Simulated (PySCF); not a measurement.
**Finite-field polarisability of S²⁺ (sulfur, charge +2)**

[Ne] 3s2 3p2, high-spin 3P determinant. Computed with PySCF 2.14 in aug-cc-pCVTZ-DK with one added diffuse shell each of s, p, d, f type (9s8p6d4f, 91 functions), with scalar relativity by spin-free X2C-1e. Frozen: [Ne]. Energy changes in a uniform field (μhartree):

```json
{"axis": "x", "F (au)": "0.0051", "HF": "-99.979", "MP2": "-95.943", "CCSD": "-95.492", "CCSD(T)": "-95.413"}
{"axis": "x", "F (au)": "0.0102", "HF": "-399.934", "MP2": "-383.801", "CCSD": "-381.995", "CCSD(T)": "-381.681"}
{"axis": "y", "F (au)": "0.0052", "HF": "-99.076", "MP2": "-96.048", "CCSD": "-95.014", "CCSD(T)": "-94.912"}
{"axis": "y", "F (au)": "0.0104", "HF": "-396.358", "MP2": "-384.252", "CCSD": "-380.111", "CCSD(T)": "-379.705"}
```

By symmetry the remaining axis equals y.

(1) Derive α along x at CCSD(T) from the two fields.

(2) And the mean polarisability at each level?

## Answers

(1) With ΔE = −αF²/2 − γF⁴/24, α = −(16 ΔE(F) − ΔE(2F))/(6F²) = 7.336 bohr³.

(2) The components xx, yy, zz at CCSD(T) are 7.336, 7.020, 7.020, the third axis being equal by symmetry to one of the two computed. Means: HF 7.448, MP2 7.195, CCSD 7.132, CCSD(T) 7.125 bohr³.
